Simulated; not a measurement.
C2H7AsSi can be A, `C=C[SiH2][AsH2]`, or B, `C1[SiH2]C[AsH]1`.

Computed with an electronic-structure code on PBE0-D4/def2-TZVP structures; ΔE is electronic, products minus reactants. CCSD(T)/CBS is the MP2 limit (def2-TZVPP, def2-QZVPP) plus CCSD(T) − MP2 in def2-TZVPP, frozen cores. DFT in def2-TZVPP. B3LYP here is the variant with VWN-RPA as its local correlation; programs differ in this. For As outer-core shells are correlated without core-valence functions, which leaves a few kJ/mol of doubt a bond. Scalar relativity is left out up to krypton. One conformer a species, not always the lowest.

A:

Z-matrix (Å, degrees):
```
Si
C 1 1.857
As 1 2.369 2 113.9
H 1 1.488 2 108.8 3 -120.5
H 1 1.489 2 110.8 3 119.5
C 2 1.331 1 123.1 3 115.0
H 2 1.089 1 118.5 3 -63.5
H 3 1.523 1 91.9 2 48.7
H 3 1.523 1 92.2 2 -43.6
H 6 1.087 2 121.7 1 1.3
H 6 1.086 2 122.2 1 -178.8
```

B:

```xyz
11

C     0.727    1.146    0.278
Si   -0.907    0.243    0.447
C    -0.100   -1.382   -0.024
As    1.400   -0.353   -0.882
H     0.757    2.132   -0.183
H     1.332    1.157    1.187
H    -1.843    0.678   -0.626
H    -1.622    0.321    1.757
H    -0.618   -2.073   -0.686
H     0.320   -1.937    0.817
H     0.554    0.068   -2.084
```

Task: Which is lower in electronic energy at CCSD(T)/CBS, and by how much? (Estimate.)

Result: the program gave: B, by 9.3 kcal/mol.

Task: Give E(B) − E(A) in kcal/mol with ωB97M-V, B2PLYP, B3LYP-D4, PBE-D4, CCSD/def2-TZVPP, r2SCAN-D4, B3LYP. (Estimate.)

Result: Computed: ωB97M-V -10.2, B2PLYP -7.5, B3LYP-D4 -5.9, PBE-D4 -9.3, CCSD/def2-TZVPP -9.2, r2SCAN-D4 -9.3, B3LYP -4.6. None reverses the order clearly.

Largest T1 diagnostic: 0.012.

In def2-TZVPP, CCSD(T) changes the Hartree–Fock value by −7.5 kcal/mol (the triples alone add −0.5 kcal/mol) and MP2 changes it by −11.1 kcal/mol. From PBE to PBE0 (25 % exact exchange), in def2-TZVPP and without D4, E(B) − E(A) moves by −1.9 kcal/mol.

Wall-clock times of runs on species here (11 atoms): PBE-D4/def2-TZVPP single point (2 runs), 2.8 to 3.1 s each; PBE0-D4/def2-TZVPP single point (2 runs), 3.6 to 3.8 s each; r2SCAN-D4/def2-TZVPP single point (2 runs), 5.5 to 6.5 s each; wB97M-V/def2-TZVPP single point (2 runs), 13 to 15 s each; PBE0-D4/def2-TZVP relaxation (2 runs), 27 to 31 s each; CCSD(T)/def2-TZVPP single point (2 runs), 3 to 3.2 min each. They ran on 4 threads of Arm Neoverse V1. The hosts were shared, and the program was a development build.
